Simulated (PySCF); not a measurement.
Species: C6H4ClF.
Bonds: F1–C2, C2–C3 (aromatic), C3–C4 (aromatic), C4–C5 (aromatic), C5–C6 (aromatic), C6–C7 (aromatic), C7–Cl8, C2–C7 (aromatic). Hydrogens: H9 on C3; H10 on C4; H11 on C5; H12 on C6.

Theory: PySCF 2.14.0, PBE0-D3(BJ)/def2-SVP geometry optimisation, gas phase.

Some entries are withheld.

| coordinate | value |
| --- | --- |
| F1–C2 | ? |
| C2–C3 | ? |
| C3–C4 | ? |
| C4–C5 | 1.394 Å |
| C5–C6 | 1.393 Å |
| C6–C7 | 1.394 Å |
| C7–Cl8 | ? |
| C2–C7 | 1.397 Å |
| C3–H9 | 1.092 Å |
| C4–H10 | 1.092 Å |
| C5–H11 | 1.092 Å |
| C6–H12 | 1.091 Å |
| F1–C2–C3 | 119.7° |
| F1–C2–C7 | 119.6° |
| C3–C2–C7 | 120.6° |
| C2–C3–C4 | 119.6° |
| C3–C4–C5 | 120.1° |
| C4–C5–C6 | 120.1° |
| C5–C6–C7 | ? |
| C6–C7–Cl8 | ? |
| C2–C7–C6 | ? |
| C2–C7–Cl8 | 119.4° |

Question: Fill in the missing values.

Answer: 
- F1–C2 = 1.325 Å, drawn single (aryl fluorine to aromatic C–F carbon); 0.02 Å above the sum of covalent radii, 1.30 Å.
- C2–C3 = 1.389 Å, aromatic (aromatic C–F carbon to aromatic CH carbon); 0.07 Å below the sum of covalent radii, 1.46 Å.
- C3–C4 = 1.393 Å, aromatic (both ends aromatic CH carbon); 0.07 Å below the sum of covalent radii, 1.46 Å.
- C7–Cl8 = 1.724 Å, drawn single (aromatic C–Cl carbon to aryl chlorine); 0.03 Å below the sum of covalent radii, 1.75 Å.
- C5–C6–C7 = 120.0°, at the aromatic CH carbon, inside a 6-membered ring; the outer atoms are 2.413 Å apart.
- C6–C7–Cl8 = 121.1°, at the aromatic C–Cl carbon; the outer atoms are 2.720 Å apart.
- C2–C7–C6 = 119.5°, at the aromatic C–Cl carbon, inside a 6-membered ring; the outer atoms are 2.411 Å apart.

Radii are Cordero's, carbon taken as 0.76, 0.73 or 0.69 Å for four, three, and two or fewer neighbours.

Whether it is a minimum is left open (no frequencies).

Time and hardware: the PBE0-D3(BJ)/def2-SVP geometry optimisation behind this (12 atoms in its input) took 40 s of wall time on one thread (processor not recorded).
